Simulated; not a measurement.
Reactions of ClFH₄O₂Si₂ (`O[SiH](F)[SiH](O)Cl`).

Program: an electronic-structure code. Geometries: PBE0-D4/def2-TZVP. ΔE: electronic, gas phase. CCSD(T)/CBS is the MP2 limit (def2-TZVPP, def2-QZVPP) plus CCSD(T) − MP2 in def2-TZVPP, frozen cores. This one scheme is used for every species, atoms too. No spin–orbit coupling; open shells (•) take unrestricted orbitals. Spin–orbit coupling would lower the free atoms: a little for F. Bonds to Ge are less sure, by a few kJ/mol each and by 10 to 20 or more in all where they break to atoms, as the def2 sets lack core-valence functions. Scalar relativity is left out up to krypton. Each species was taken in one conformer, which may not be the lowest.

```csv
reaction,HF/CBS(def2) (kJ/mol)
`O[Si@H](Cl)[Si@@H](O)F` → F• + `O[SiH][SiH](O)Cl`•,495
`O[Si@H](Cl)[Si@@H](O)F` + HCl → `O[Si@@H](Cl)[Si@@H](O)Cl` + H–F,52
`O[Si@H](Cl)[Si@@H](O)F` + `O[SiH](O)S` → `O[SiH](O)S[SiH](O)Cl` + `O[SiH2]F`,-97
`O[Si@H](Cl)[Si@@H](O)F` + `[SH][GeH2][Cl]` → `O[SiH](Cl)[S][GeH2][Cl]` + `O[SiH2]F`,-91
`O[Si@H](Cl)[Si@@H](O)F` + H₂ → `O[SiH](Cl)[SiH2]F` + H₂O,82
`O[Si@H](Cl)[Si@@H](O)F` + `C=C` → `C=C[Si@@H](O)[Si@@H](O)F` + HCl,112
```

(1) Give the CCSD(T)/CBS values in the same order. (Estimate.)

Largest T1 diagnostic: 0.014, for `O[SiH][SiH](O)Cl`•.

Results:

(1) The calculation gave: 659, 37, -97, -94, 91, 104 kJ/mol.

Wall times of runs on species here (2 to 10 atoms): CCSD(T)/def2-QZVPP single point (5 runs), 0.15 to 7 s each on 2 threads, plus one NVIDIA H100 GPU for one of the runs; PBE0-D4/def2-TZVP vibrational analysis (10 runs), 0.15 s to 3.6 min each on 2 to 4 threads. They ran on various AMD EPYC, Arm Neoverse and Intel Xeon processors (where recorded). Some hosts and some GPUs were shared, and the program was a development build.
